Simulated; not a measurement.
Au II, configuration [Kr] 4d10 4f14 5s2 5p5.75 5d10 6d0.25 (fractional occupations, a model configuration).

All-electron calculation, scalar-relativistic Kohn-Sham, exchange-only B88, spin-polarised, spherical densities, finite nucleus; open shells are filled with parallel spins first (spin-orbit coupling, left out, can overturn this in heavy ions); Fermi nuclear charge, rms radius 5.4371 fm. Program: a radial shooting solver on a logarithmic mesh with Libxc functionals.

Energy parts (hartree):
| part | energy |
|---|---|
| total | -19003.4104 |
| kinetic | 21255.1608 |
| electron-nucleus | -47251.3646 |
| Hartree | 7351.3713 |
| exchange | -358.5780 |

Orbitals (lengths in bohr, moments of r in powers of bohr; r(max) is where P^2 peaks; r(90%) holds 90 % of the orbital's charge):
orbital  occ.  eigenvalue (hartree)      <r>       <r^4>  r(90%)   r(max)
1s up       1             -2967.867  0.01687   4.248e-07  0.0308  0.01042
1s down     1             -2967.865  0.01687   4.248e-07  0.0308  0.01042
2s up       1             -523.9987  0.07113  0.00006226   0.111  0.06018
2s down     1             -523.9979  0.07113  0.00006226   0.111  0.06018
2p up       3             -453.2233  0.06424  0.00005050   0.105  0.04981
2p down     3             -453.2222  0.06424  0.00005050   0.105  0.04981
3s up       1             -123.9562   0.1839    0.002251   0.270   0.1697
3s down     1             -123.9553   0.1839    0.002251   0.270   0.1697
3p up       3             -103.4171   0.1851    0.002474   0.277   0.1690
3p down     3             -103.4162   0.1851    0.002474   0.277   0.1690
3d up       5             -81.42965   0.1677    0.001901   0.260   0.1376
3d down     5             -81.42870   0.1677    0.001901   0.260   0.1376
4s up       1             -27.18623   0.4071     0.05050   0.584   0.3827
4s down     1             -27.18461   0.4071     0.05049   0.584   0.3827
4p up       3             -20.44849   0.4336     0.06754   0.629   0.4027
4p down     3             -20.44679   0.4336     0.06752   0.629   0.4028
4d up       5             -12.34717   0.4584     0.09356   0.684   0.4103
4d down     5             -12.34514   0.4584     0.09350   0.684   0.4103
4f up       7              -3.35344   0.4987      0.1873   0.801   0.3754
4f down     7              -3.35057   0.4985      0.1869   0.801   0.3754
5s up       1              -4.35301   0.9262       1.349    1.32   0.8475
5s down     1              -4.34312   0.9263       1.350    1.32   0.8473
5p up       3              -2.56576    1.071       2.558    1.56   0.9519
5p down  2.75              -2.55613    1.071       2.566    1.56   0.9519
5d up       5              -0.60297    1.556       15.83    2.43    1.209
5d down     5              -0.59684    1.560       15.95    2.44    1.210
6d up    0.25              -0.10486    7.471        6104    11.0    6.576

The highest occupied level is 6d up at -2.853 eV. The density falls to 0.001 e/bohr^3 at r = 3.77 bohr. Summed over all electrons, <r^2> = 63.00 bohr^2, which gives a Langevin (diamagnetic) susceptibility term of -49.9 x 10^-6 cm^3/mol. The spin density at the nucleus is -0.7522 e/bohr^3 (1s -0.5397, 2s 0.1211, 3s 0.2189, 4s 0.1753, 5s -0.7278). The electron density at the nucleus is 2.303e+06 e/bohr^3 (large components only). Spin moment in Bohr magnetons: 0.5.

The run behind this took 0.38 s on one thread (processor not recorded).
